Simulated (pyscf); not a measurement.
Structures and frequencies: ωB97X-D3(BJ)/def2-SVP in PySCF.

PBE/def2-TZVP puts the barrier of Cl–BiH₂ + Cl–SbH–Cl → BiH₃ + Cl–Sb(Cl)–Cl (four-centre exchange; singlet surface; Bi–Cl, H–Sb broken, Bi–H, Cl–Sb formed) at 14.1 kcal/mol and the reaction energy at -5.0 kcal/mol, from the separated reactants. What do PBE0-D3(BJ)/def2-TZVP, M06-2X/def2-TZVP, ωB97M-D3(BJ)/def2-TZVP give on the same structures?

PBE0-D3(BJ): ΔE‡ = 13.3 kcal/mol, ΔE = -4.6 kcal/mol; M06-2X: ΔE‡ = 16.3 kcal/mol, ΔE = -2.5 kcal/mol; ωB97M-D3(BJ): ΔE‡ = 18.7 kcal/mol, ΔE = -4.0 kcal/mol. PBE's barrier lies among them. Its reaction energy lies under all of them, by 0.5 to 2.6 kcal/mol. On the reactant side the descent ends in a bound adduct, 11.6 kcal/mol under the separated species and 22.5 kcal/mol under the saddle at ωB97X-D3(BJ)/def2-TZVP. On the product side the descent ends in an adduct with a Bi–Sb, H–Sb contact, 12.8 kcal/mol over the separated species and 1.4 kcal/mol under the saddle at ωB97X-D3(BJ)/def2-TZVP. What is counted as broken (H–Sb) persists as a longer contact in the product adduct; parting that adduct is a step of its own. At ωB97X-D3(BJ)/def2-TZVP the barrier from the zero used here is 10.9 kcal/mol. One saddle was located; it need not be the lowest between these sides. Elements past Kr carry the def2 core potentials, without spin-orbit coupling.
